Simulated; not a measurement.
Reactions of CH3BO, SMILES `BC=O`.

Calculated with an electronic-structure code (gas phase, PBE0-D4/def2-TZVP geometries, no zero-point term in ΔE). CCSD(T)/CBS is the MP2 limit (def2-TZVPP, def2-QZVPP) plus CCSD(T) − MP2 in def2-TZVPP, frozen cores. This one scheme is used for every species. Double bonds are as drawn, so ΔE can hold a change between cis and trans. Functionals use def2-TZVPP. For Ge, Se outer-core shells are correlated without core-valence functions, which leaves a few kJ/mol of doubt a bond. Scalar relativity is left out up to krypton. Each species was taken in one conformer, which may not be the lowest.

| reaction | CCSD(T)/CBS(def2) (eV) |
| --- | --- |
| `BC=O` + `F[C@H]1C[Si@@H]1Cl` → `B[C@H]1C[Si@H]1Cl` + `O=CF` | -1.79 |
| `BC=O` → `[BH3-]C#[O+]` | -1.07 |
| `BC=O` + `O[Si](O)(O)O[SiH2]F` → `BO[Si](O)(O)O` + `O=C[SiH2]F` | 0.14 |
| `BC=O` + `O[Si](O)(O)O` → `BO[Si](O)(O)O` + `C=O` | -1.41 |
| `BC=O` + `C/N=C(\C)N` → `CBC=O` + `C/N=C\N` | -0.38 |
| `BC=O` + `C[Si](F)(Cl)[SeH]` → `B[Si](C)(F)Cl` + `O=C[SeH]` | ? |
| `BC=O` + `FC[CH](Cl)[GeH3]` → `O=C[BH][GeH3]` + `FCCCl` | -0.21 |
| `BC=O` + `[SiH3][SiH2][SeH]` → `B[Se][SiH2][SiH3]` + `C=O` | ? |
| `BC=O` + `[SiH3]OB(Cl)Cl` → `O=CBO[SiH3]` + `ClBCl` | -0.20 |
| `BC=O` + `C[SiH](N)Cl` → `BN[SiH](C)Cl` + `C=O` | ? |

Fill in the missing values. (An estimate is asked.)

The calculation gave: `BC=O` + `C[Si](F)(Cl)[SeH]` → `B[Si](C)(F)Cl` + `O=C[SeH]`: +0.89 eV; `BC=O` + `[SiH3][SiH2][SeH]` → `B[Se][SiH2][SiH3]` + `C=O`: -1.02 eV; `BC=O` + `C[SiH](N)Cl` → `BN[SiH](C)Cl` + `C=O`: -1.47 eV.

Largest T1 diagnostic: 0.021, for `BC=O`.

Wall times of runs on species here (4 to 13 atoms): PBE0-D4/def2-TZVPP single point (26 runs), 0.35 to 20 s each on 2 to 4 threads, plus one NVIDIA H100 GPU for one of the runs; PBE0-D4/def2-TZVP vibrational analysis (19 runs), 4 s to 5.4 min each on 2 to 4 threads, plus one NVIDIA H100 GPU for one of the runs. They ran on various AMD EPYC, Arm Neoverse and Intel Xeon processors (where recorded). Some hosts and some GPUs were shared, and the program was a development build.
